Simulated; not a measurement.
Reaction (redistribution): `C[SiH2]C(F)Cl` + `BSC(F)[SiH3]` → `BS[SiH2]C` + `F[C@@H]([SiH3])[C@@H](F)Cl`

Gas-phase electronic energies from the program, PBE0-D4/def2-TZVP geometries. CBS: MP2 limit from def2 TZ/QZ plus the TZ coupled-cluster correction, frozen cores. Functionals use def2-TZVPP. Each species was taken in one conformer, which may not be the lowest.

CCSD(T)/CBS gives -0.88 eV.

Problem. Another level gave -1.01 eV. Which?
A. r2SCAN/def2-TZVPP
B. HF/def2-TZVPP
C. PBE/def2-TZVPP
D. MP2/def2-TZVPP

Solution. B. HF/def2-TZVPP -1.01, r2SCAN -0.88, PBE -0.79, MP2/def2-TZVPP -0.93 eV.

Largest T1 diagnostic among the species: 0.014.

In def2-TZVPP, CCSD(T) changes the Hartree–Fock value by +0.10 eV (the triples alone add +0.02 eV) and MP2 changes it by +0.07 eV. From PBE to PBE0 (25 % exact exchange), in def2-TZVPP and without D4, ΔE moves by −0.09 eV.

CCSD(T)/CBS has its own doubt, a few kJ/mol and more with outer-core shells, so smaller differences from it don't rank the levels.

Wall times of runs on species here (11 atoms): PBE0-D4/def2-TZVPP single point (4 runs), 2.6 to 4.6 s each; CCSD(T)/def2-TZVPP single point (4 runs), 2.3 to 5.8 min each. They ran on 2 to 4 threads of various Arm Neoverse and Intel Xeon processors. The hosts were shared, so the times are rough. The program was a development build.
